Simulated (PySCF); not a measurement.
## Simulated characterisation data

Theoretical values (PySCF 2.14): GIAO PBE0/pcSseg-1 shieldings, geometry: GFN2-xTB. One averaged value for each set of equivalent atoms, gas phase, single conformer, non-relativistic Hamiltonian.

Scale: ¹H (σ = 31.72 ppm), ¹³C (σ = 186.93 ppm) against TMS (reference shieldings calculated alike). Splittings of carbon signals by F and P are missing where no couplings were computed. Where no couplings were computed, multiplicities follow the n + 1 count of equivalent neighbours, and m marks all less simple cases (inequivalent or close neighbours, rings, F or P nearby). Shifts are as computed. Against solution values, carbons near 30 ppm lie about +3 ppm off and those near 130 ppm about +5 ppm. Of 1211 compounds with measured shifts, 218 miss one by over three times the rms of a fit or turn the order of signals round; such compounds aren't used in these exercises. OH and NH positions are gas-phase values without hydrogen bonding to other molecules.

Compound 1 (C$_{6}$H$_{5}$N$_{3}$). ¹H NMR (400 MHz, computed): δ 9.80 (br s, 1H), 6.95 (m, 1H), 6.78 (m, 1H), 6.77 (s, 1H), 5.78 (m, 1H). ¹³C{¹H} NMR (computed): δ 155.3 (C), 133.7 (CH), 125.6 (CH2), 121.8 (CH), 119.1 (C), 116.0 (C). Structure: `C=Cc1cc(C#N)[nH]n1`.

Compound 2 (C$_{4}$H$_{12}$NP$_{3}$). ¹H NMR (400 MHz, computed): δ 3.35 (m, 6H), 2.77 (m, 2H), 2.73 (m, 2H), 2.02 (m, 2H). ¹³C{¹H} NMR (computed): δ 48.8 (CH3), 40.7 (CH2), 24.7 (CH2). Structure: SMILES CN(C)/P=P/CCP.

Cost: of two timed runs behind this (PBE0/pcSseg-1 NMR shielding; inputs of 14 to 20 atoms), the shorter took 39 s of wall time and the longer 1.8 min, on one thread of Intel Xeon at 2.7 GHz (where recorded). Some hosts were shared with other jobs, which can slow a run.
